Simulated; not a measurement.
Consider the ligand exchange at the Si–C bond: `C=C[SiH2]N[SiH2]O` + NH₃ → `N[SiH2]N[SiH2]O` + `C=C`.

Gas-phase electronic energies from the program, PBE0-D4/def2-TZVP geometries. CBS: MP2 limit from def2 TZ/QZ plus the TZ coupled-cluster correction, frozen cores. This one scheme is used for every species. DFT in def2-TZVPP. B3LYP here is the variant with VWN-RPA as its local correlation; programs differ in this. Each species was taken in one conformer, which may not be the lowest.

`C=C[SiH2]N[SiH2]O`:

Cartesian coordinates in Å:
```
C -0.593 1.082 1.790
C 0.246 1.716 0.974
Si 0.538 1.194 -0.789
N -0.378 -0.208 -1.213
Si 0.051 -1.854 -0.965
O -0.443 -2.496 0.471
H -1.161 0.217 1.457
H -0.756 1.398 2.817
H 0.782 2.582 1.362
H 1.979 0.872 -0.967
H 0.176 2.318 -1.696
H -1.341 -0.038 -1.471
H -0.625 -2.695 -1.977
H 1.532 -1.903 -1.059
H -0.005 -2.184 1.265
```

NH₃:

Z-matrix (Å, degrees):
```
N
H 1 1.013
H 1 1.013 2 107.1
H 1 1.013 2 107.1 3 -114.5
```

`N[SiH2]N[SiH2]O`:

Cartesian coordinates in Å:
```
N -0.391 2.246 0.901
Si 0.708 1.123 0.220
N 0.157 -0.485 0.507
Si 0.091 -1.834 -0.555
O -1.439 -2.309 -0.941
H -0.051 3.107 1.296
H -1.341 2.330 0.581
H 0.885 1.191 -1.257
H 2.003 1.448 0.877
H -0.144 -0.660 1.458
H 0.849 -1.439 -1.769
H 0.661 -3.039 0.089
H -1.988 -1.680 -1.410
```

`C=C`:

Z-matrix (Å, degrees):
```
C
C 1 1.323
H 1 1.085 2 121.7
H 1 1.085 2 121.7 3 -180.0
H 2 1.085 1 121.7 3 -0.0
H 2 1.085 1 121.7 3 -180.0
```

```tsv
level	ΔE (kJ/mol)	difference from CCSD(T)/CBS
r2SCAN-D4	-52.4	1.8
PBE0-D4	-48.7	5.5
B3LYP-D4	-52.7	1.5
ωB97X-V	-53.9	0.3
B2PLYP	-58.8	-4.6
PBE	-50.8	3.4
B3LYP	-61.2	-7.0
MP2/def2-TZVPP	-53.3	0.9
SCS-MP2/def2-TZVPP	-56.4	-2.2
HF/CBS(def2)	-70.8	-16.6
CCSD(T)/CBS	-54.2	0
```

Largest T1 diagnostic among the species: 0.012.

From PBE to PBE0 (25 % exact exchange), in def2-TZVPP and without D4, ΔE moves by −3.0 kJ/mol. In def2-TZVPP, CCSD(T) changes the Hartree–Fock value by +16.7 kJ/mol (the triples alone add +3.1 kJ/mol) and MP2 changes it by +16.4 kJ/mol. The D4 term adds +8.5 kJ/mol with B3LYP and +5.1 kJ/mol with PBE0; it sums over pairs of atoms, weighted by their polarisabilities, and B3LYP, whose exchange is more repulsive, gets the larger term.

CCSD(T)/CBS has its own doubt, a few kJ/mol and more with outer-core shells, so smaller differences from it don't rank the levels.

Wall-clock times of runs on species here (4 to 15 atoms): PBE0-D4/def2-TZVPP single point (4 runs), 0.46 to 4.6 s each on 2 to 4 threads, plus one NVIDIA H100 GPU for one of the runs; r2SCAN-D4/def2-TZVPP single point (4 runs), 1.1 to 6.5 s each on 2 to 4 threads, plus one NVIDIA H100 GPU for one of the runs; CCSD(T)/def2-TZVPP single point (4 runs), 1.6 s to 4.4 min each on 2 to 4 threads, plus one NVIDIA H100 GPU for one of the runs; PBE0-D4/def2-TZVP relaxation (4 runs), 2.4 s to 1.7 min each on 2 to 4 threads, plus one NVIDIA H100 GPU for one of the runs. They ran on AMD EPYC 7R13 or Arm Neoverse V1. The hosts and some GPUs were shared with other jobs. The program was a development build.
